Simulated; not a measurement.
All-electron atom: the plutonium ion Pu+ in [Rn] 5f4 6d1 7s2 (not the ground configuration). All-electron calculation, scalar-relativistic Kohn-Sham, LDA (Slater exchange, Perdew-Wang correlation), spin-polarised, spherical densities, point nucleus; open shells are filled with parallel spins first (spin-orbit coupling, left out, can overturn this in heavy ions). Program: a radial shooting solver on a logarithmic mesh with Libxc functionals.

Normalised radial functions P(r) = r R(r), r in bohr:

```
   r/bohr * 5f down, o 6d up, + 6d down (the largest magnitude, 0.939, reaches the edge; | marks zero, & curves that meet)
 0.002216                             &
 0.003027                             &
 0.004135                             &
 0.005694                             &
 0.007779                             &
  0.01071                             &
  0.01464                             &
  0.02016                             *&
  0.02754                             *&
  0.03792                             * &
   0.0518                             |* &
  0.07134                             | * &
  0.09746                             |   &*
   0.1342                             |+o      *
   0.1834                          &  |            *
   0.2505                       &     |            *
    0.345                          &  |      *
   0.4713                        *    |   &
    0.649         *                   |        &
   0.8867  *                          |   +o
    1.221    *                 &      |
    1.668           *&                |
    2.297         o+        *         |
    3.138              &          *   |
    4.322                    +o      *|
    5.905                          &  *
    8.131                            &*
    11.11                             &
```

5f down (empty): eigenvalue -15.205 eV, 1 radial node at r = 0.417 bohr, <r> = 1.27 bohr, 90 % of the charge inside 2.03 bohr. 6d up: eigenvalue -10.575 eV, 3 radial nodes at r = 0.150, 0.399, 1.01 bohr, <r> = 2.60 bohr, 90 % of the charge inside 3.92 bohr. 6d down (empty): eigenvalue -9.451 eV, 3 radial nodes at r = 0.150, 0.399, 1.01 bohr, <r> = 2.71 bohr, 90 % of the charge inside 4.12 bohr.

Timing: the calculation behind this took 0.41 s of wall time on one thread (processor not recorded).
